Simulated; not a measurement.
Results of a calculation; reference values are marked as such.
All-electron atom: Db II in [Rn] 5f14 6d2 7s2.

Level of theory: scalar-relativistic Kohn-Sham, Slater X-alpha with alpha = 0.835, spin-polarised, spherical densities, finite nucleus; open shells are filled with parallel spins first (spin-orbit coupling, left out, can overturn this in heavy ions); Fermi nuclear charge, rms radius 5.96 fm (estimated from 0.836 A^(1/3) + 0.57 fm) (a radial shooting solver on a logarithmic mesh with Libxc functionals).

Energy parts (eV):
part                   energy
total             -1076604.86
kinetic            1354761.04
electron-nucleus  -2803388.09
Hartree             391631.61
exchange            -19609.42

Orbitals (lengths in bohr, moments of r in powers of bohr):
| orbital | occ. | eigenvalue (eV) | <r> |
|---|---|---|---|
| 1s down | 1 | -161859.2 | 0.01105 |
| 1s up | 1 | -161859.2 | 0.01105 |
| 2s up | 1 | -32004.17 | 0.04631 |
| 2s down | 1 | -32004.12 | 0.04631 |
| 2p up | 3 | -25109.29 | 0.04514 |
| 2p down | 3 | -25109.25 | 0.04514 |
| 3s up | 1 | -8434.287 | 0.1201 |
| 3s down | 1 | -8434.276 | 0.1201 |
| 3p up | 3 | -6572.911 | 0.1276 |
| 3p down | 3 | -6572.900 | 0.1276 |
| 3d up | 5 | -5281.488 | 0.1170 |
| 3d down | 5 | -5281.463 | 0.1170 |
| 4s up | 1 | -2325.562 | 0.2567 |
| 4s down | 1 | -2325.529 | 0.2567 |
| 4p up | 3 | -1720.175 | 0.2828 |
| 4p down | 3 | -1720.142 | 0.2828 |
| 4d up | 5 | -1227.334 | 0.2917 |
| 4d down | 5 | -1227.295 | 0.2917 |
| 4f up | 7 | -745.3403 | 0.2791 |
| 4f down | 7 | -745.3069 | 0.2791 |
| 5s up | 1 | -566.9761 | 0.5134 |
| 5s down | 1 | -566.9080 | 0.5134 |
| 5p up | 3 | -368.8705 | 0.5868 |
| 5p down | 3 | -368.8109 | 0.5868 |
| 5d up | 5 | -195.0740 | 0.6708 |
| 5d down | 5 | -194.9977 | 0.6705 |
| 6s up | 1 | -95.7742 | 1.103 |
| 6s down | 1 | -95.1359 | 1.099 |
| 6p up | 3 | -48.1996 | 1.396 |
| 6p down | 3 | -46.9469 | 1.385 |
| 5f up | 7 | -35.9386 | 0.8854 |
| 5f down | 7 | -35.6141 | 0.8793 |
| 7s up | 1 | -14.6592 | 2.798 |
| 7s down | 1 | -12.9774 | 2.884 |
| 6d up | 2 | -12.4148 | 2.187 |
| 6d down | 0 | -10.5822 | 2.225 |

The highest occupied level is 6d up at -12.415 eV. For comparison, the ionisation energy in NIST's Atomic Spectra Database is 14 eV (theoretical). In exact Kohn-Sham theory the highest level is minus the ionisation energy, but local and semilocal functionals leave it too shallow, through self-interaction and a potential that decays too fast; potentials with the right tail come closer. Spin moment in Bohr magnetons: 2.

The run behind this took 0.71 s of wall time on one thread (processor not recorded).
